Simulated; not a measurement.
Reactions of C₃H₈S, SMILES `CCCS`.

Gas-phase electronic energies from the program, PBE0-D4/def2-TZVP geometries. CCSD(T)/CBS is the MP2 limit (def2-TZVPP, def2-QZVPP) plus CCSD(T) − MP2 in def2-TZVPP, frozen cores. This one scheme is used for every species, atoms too. DFT in def2-TZVPP. Open shells (•) are unrestricted, without spin–orbit coupling. Spin–orbit coupling would lower the free atoms: a little for C, S. Elements past krypton have def2 core potentials. For I, Y outer-core shells are correlated without core-valence functions, so the limit isn't a true one: a few kJ/mol of doubt a bond, and 10 to 20 or more in all where bonds break to atoms. One conformer a species, not always the lowest.

| reaction | PBE-D4 (kcal/mol) | r2SCAN-D4 (kcal/mol) | CCSD(T)/CBS(def2) (kcal/mol) |
| --- | --- | --- | --- |
| `CCCS` + `O[SiH2]S` → `SCO[SiH2]S` + `CC` | 9.2 | 9.8 | 11.5 |
| `CCCS` → `[CH2]` (triplet) + `CCS` | 105.4 | 98.5 | 104.2 |
| `CCCS` → 3 C• + 8 H• + S• | 1081.5 | 1066.4 | 1064.7 |
| `CCCS` + H–F → `CCCF` + H₂S | 6.2 | 4.8 | 7.9 |
| `CCCS` + `[OH][AlH][I]` → `CC[O][AlH][I]` + CH₃SH | 10.7 | 10.6 | 11.9 |
| `CCCS` + `[AlH2][SH]` → `CCC[S][AlH2]` + H₂S | 1.0 | 1.2 | 1.0 |
| `CCCS` + `C[NH][AlH][F]` → `C[N](C)[AlH][F]` + `CCS` | 5.7 | 6.1 | 6.9 |
| `CCCS` + `BO` → `BOCCS` + CH₄ | 6.5 | 6.1 | 7.3 |
| `CCCS` + `C#CO` → `C#COCCS` + CH₄ | 4.5 | 3.8 | 5.1 |
| `CCCS` + `[OH][Y]([OH])[OH]` → `C[O][Y]([OH])[OH]` + `CCS` | 11.5 | 11.8 | 13.5 |

Largest T1 diagnostic: 0.014, for `[OH][Y]([OH])[OH]`.

Wall-clock times of runs on species here (2 to 14 atoms): PBE0-D4/def2-TZVPP single point (23 runs), 0.15 to 4.9 s each; r2SCAN-D4/def2-TZVPP single point (23 runs), 0.45 to 7.5 s each; MP2/def2-QZVPP single point (14 runs), 6 to 43 s each; CCSD(T)/def2-TZVPP single point (23 runs), 0.25 s to 15 min each. They ran on 2 to 4 threads of various AMD EPYC, Arm Neoverse and Intel Xeon processors (where recorded). Some hosts were shared with other jobs. The program was a development build.
